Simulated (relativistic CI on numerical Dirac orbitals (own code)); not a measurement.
**Mc⁵⁷⁺: q coefficients and field-shift factors**

These numbers are calculated, not measured: Dirac-Coulomb-Breit CI, separate exchange-only KLI orbitals for each configuration, derivatives by finite differences, unscaled Slater integrals, QED left out (own radial code, finite nucleus).

Configuration list (outside the closed core [Ar] 3d10 4s2): 4p⁶4d¹⁰4f¹², 4p⁶4d⁹4f¹³, 4p⁶4d¹⁰4f¹¹5s, 4p⁶4d⁸4f¹⁴, 4p⁶4d¹⁰4f¹⁰5s², 4p⁵4d¹⁰4f¹³, 4p⁶4d¹⁰4f¹¹5p, 4p⁶4d⁹4f¹¹5s². Levels of other configurations are missing.

With x = (α/α₀)² − 1 an excitation energy changes as ω = ω₀ + qx; K = 2q/ω₀ is the relative enhancement. Terms are leading LS components, so labels can repeat. The field-shift factor is F = δν/δ⟨r²⟩ for the transition from the lowest level.

Lowest level 4p⁶4d¹⁰4f¹² ³H6.

```csv
Level,ω₀ (cm⁻¹),q (cm⁻¹),K,F (GHz/fm²)
4p⁶4d¹⁰4f¹² ³F4,17231,100.9,0.0117,1.18
4p⁶4d¹⁰4f¹² ¹D2,88552,4164,0.094,9.24
4p⁶4d¹⁰4f¹² ³P0,205112,11790,0.115,24.4
4p⁶4d¹⁰4f¹² ³H5,349197,327000,1.87,166
4p⁶4d¹⁰4f¹² ¹G4,372349,328100,1.76,169
4p⁶4d¹⁰4f¹² ³F3,379023,330000,1.74,170
4p⁶4d¹⁰4f¹² ³P2,441345,331100,1.5,176
4p⁶4d¹⁰4f¹² ¹I6,452642,318900,1.41,174
4p⁶4d¹⁰4f¹² ³P1,483734,333600,1.38,181
4p⁶4d¹⁰4f¹² ³H4,719061,655700,1.82,336
4p⁶4d¹⁰4f¹² ³F2,778511,655600,1.68,340
4p⁶4d¹⁰4f¹² ¹S0,923806,654200,1.42,355
4p⁶4d¹⁰4f¹¹5s ⁵I°8,3818317,-6.701e+06,-3.51,52600
```

At this charge energies of transitions that change n are usually good to better than 1 %, and those within a shell (Δn = 0) to a few per cent.
